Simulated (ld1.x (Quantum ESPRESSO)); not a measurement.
## What one change does to a pseudopotential (At, TM)

At (Z = 85), norm-conserving Troullier–Martins (Kleinman–Bylander form), made with ld1.x (Quantum ESPRESSO) 7.5 (LDA (PZ), scalar-relativistic). Core [Xe] 4f14 5d10, reference 6s2 6p3 (charge +2). Waves: 6s (bound): rc 1.30 bohr; 6p (bound): rc 1.60 bohr. Local part: the p channel. Core correction: Bessel-smoothed model core, default radius (core density twice the valence density).

Change: wave 6s (bound): rc 1.30 bohr becomes 6s (bound): rc 1.64 bohr.

Cutoffs: the cutoffs (Ry, on a coarse ladder) from which the occupation-weighted sum of valence levels, in a spherical-Bessel basis at the reference potential, stays within 10 and 1 mRy of its value at 400 Ry; they do not see the model core or the augmentation charge, which bear on the density cutoff. Errors are all-electron minus pseudo energies relative to the spin-unpolarised reference configuration.

Q: How do hardness, ghosts and transferability respond?

A: The potential gets softer (140 Ry and 230 Ry → 55 Ry and 160 Ry); both files keep a bound ghost (s); of the 9 tests that both files solve, the error grows in 1 and shrinks in 1 by more than 15 % and 0.3 meV (median size 15.9 → 17.4 meV). A larger radius leaves more room for a smooth pseudo-wave, so fewer plane waves are needed.

| quantity | base | changed |
| --- | --- | --- |
| cutoff, loose | 140 Ry | 55 Ry |
| cutoff, tight | 230 Ry | 160 Ry |
| loose cutoff by channel (10 mRy a level) | s 120 Ry, p 45 Ry | s 30 Ry, p 45 Ry |
| bound ghosts | s | s |
| error for 6s2 6p5, meV [ΔE -29.65 eV] | +19 | +20 |
| error for 6s2 6p4, meV [ΔE -18.96 eV] | +8.2 | +8.6 |
| error for 6s2 6p2, meV [ΔE 27.95 eV] | -26 | -26 |
| error for 6s2 6p4.5, meV [ΔE -25.29 eV] | +13 | +14 |
| error for 6s1 6p6, meV [ΔE -16.67 eV] | -4.1 | +17 |
| error for 6s1 6p5, meV [ΔE -5.32 eV] | -16 | +2.4 |
| error for 6s2 6p5.3, meV [ΔE -31.38 eV] | +23 | +24 |
| error for 6s2 6p3 (spin-polarised), meV [ΔE -1.36 eV] | -12 | -12 |
| error for 6s2 6p5 (spin-polarised), meV [ΔE -29.76 eV] | +19 | +21 |

 A true bound ghost makes a file unfit for plane-wave use even where its test errors are small: the radial tests pick states by their node count and pass the ghost by.

Cost: of two timed runs behind this, the shorter took 1.5 s of wall time and the longer 1.6 s, on one thread (processor not recorded).
